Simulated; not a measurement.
The numbers below are computed, except where a source is named.
All-electron atom: Bh VII in [Hg] 5f14 6p5.75 6d1 7s0.25 (fractional occupations, a model configuration). Level of theory: non-relativistic Kohn-Sham, SCAN, spin-unpolarised, spherical densities, point nucleus; meta-GGA in the generalised Kohn-Sham scheme; relativity is left out, which matters for an element this heavy (a radial shooting solver on a logarithmic mesh with Libxc functionals).

Normalised radial functions P(r) = r R(r), r in bohr:

```
   r/bohr * 6p (the largest magnitude, 0.999, reaches the edge; | marks zero)
0.0006404                             *
 0.000875                             *
 0.001195                             *
 0.001633                             *
 0.002231                             *
 0.003048                             *
 0.004164                             |*
 0.005688                             |*
 0.007771                             |*
  0.01062                             | *
  0.01439                             |  *
  0.01966                             |    *
  0.02685                             |    *
  0.03669                             |    *
  0.05012                             | *
  0.06847                         *   |
  0.09354                      *      |
   0.1278                        *    |
   0.1746                             |    *
   0.2385                             |         *
   0.3258                             |*
   0.4452                *            |
   0.6081                   *         |
   0.8308                             |          *
    1.135                             |                          *
    1.551                             |                       *
    2.118                             |           *
    2.894                             |  *
    3.954                             *
    5.401                             *
    7.379                             *
```

6p: eigenvalue -106.85 eV, 4 radial nodes at r = 0.0556, 0.151, 0.333, 0.720 bohr, <r> = 1.37 bohr, 90 % of the charge inside 1.93 bohr.

The calculation behind this needed 0.21 s of wall time on one thread (processor not recorded).
